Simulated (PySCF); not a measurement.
# C7H18AlN: core ionisation energies

AlMe2(dmp), C7H18AlN.
Cartesian coordinates in Å at the PBE0-D3(BJ)/def2-SVP level; atoms count from 1:
```
atom  x, y, z in Å
Al1    0.7725    0.7542    0.4989
C2     0.4906    0.6945    2.4628
H3    -0.5725    0.7255    2.7605
H4     0.9619    1.5775    2.9309
H5     0.9454   -0.1870    2.9474
C6     2.6108    0.3424   -0.1190
H7     2.7513    0.3987   -1.2117
H8     2.9473   -0.6592    0.2053
H9     3.3275    1.0556    0.3256
C10   -0.4151    2.0286   -0.5001
C11   -1.4653    1.1843   -1.2365
C12   -1.7036   -0.1325   -0.5063
N13   -0.4251   -0.8278   -0.2358
C14   -0.6051   -1.9092    0.7323
C15    0.1593   -1.3579   -1.4701
H16   -0.9150    2.6829    0.2366
H17    0.0998    2.7046   -1.2016
H18   -1.1383    0.9717   -2.2686
H19   -2.4420    1.6887   -1.3441
H20   -2.1629    0.0736    0.4744
H21   -2.3870   -0.8096   -1.0544
H22    0.3670   -2.3704    0.9563
H23   -1.2846   -2.6867    0.3382
H24   -1.0192   -1.5072    1.6657
H25    0.3562   -0.5445   -2.1791
H26   -0.5216   -2.0893   -1.9427
H27    1.1153   -1.8473   -1.2444
```

Method used: delta-SCF UKS SCAN, pcX-2 on the ionised atom, pcseg-1 elsewhere, spin-free X2C in PySCF 2.14.0. Vertical ΔSCF values, vacuum level as zero.

Task: What binding energy does each computed site have?

Result: 
| atom(s) | environment | level | binding energy (eV) | above the level's lowest (eV) | count |
| --- | --- | --- | --- | --- | --- |
| Al1 | aluminium bonded to 3 C and N | Al 1s | 1564.43 | 0.00 | 1 |
| N13 | nitrogen bonded to Al and 3 C | N 1s | 405.99 | 0.00 | 1 |
| C14/C15 | carbon bonded to N and 3 H | C 1s | 291.92 | +3.26 | 2 |
| C12 | carbon bonded to C, N and 2 H | C 1s | 291.54 | +2.88 | 1 |
| C11 | carbon bonded to 2 C and 2 H | C 1s | 290.39 | +1.73 | 1 |
| C10 | carbon bonded to Al, C and 2 H | C 1s | 288.67 | +0.01 | 1 |
| C2/C6 | carbon bonded to Al and 3 H | C 1s | 288.66 | 0.00 | 2 |

Lowest listed C 1s: C2/C6, bonded to 3 H and Al. Highest, 3.26 eV above it: C14/C15, bonded to N and 3 H. The values 288.66 and 288.67 eV lie too close for their order to be trusted.

Task: What is the longest wavelength that can ionise C 1s of C10 vertically?

Result: λ = hc/E = 12398.42 eV Å / 288.67 eV = 42.950 Å.

Task: Which photon energy gives electrons from C 1s of C10 a kinetic energy of 150 eV, and what is their de Broglie wavelength?

Result: hν = 288.67 + 150 = 438.67 eV, recoil neglected; λ = 12.264 Å/√(E/eV) = 1.00 Å.

Topologically equivalent atoms share the value of their first member; where this conformer doesn't relate them by symmetry, their own values could differ. The structure is a single PBE0-D3(BJ)/def2-SVP conformer in the gas phase; no vibrational or solvent corrections.

Hardware: one thread, Arm Neoverse V1 (aarch64), shared host. Cost: 3.4 min, 1.1 GiB resident at most.
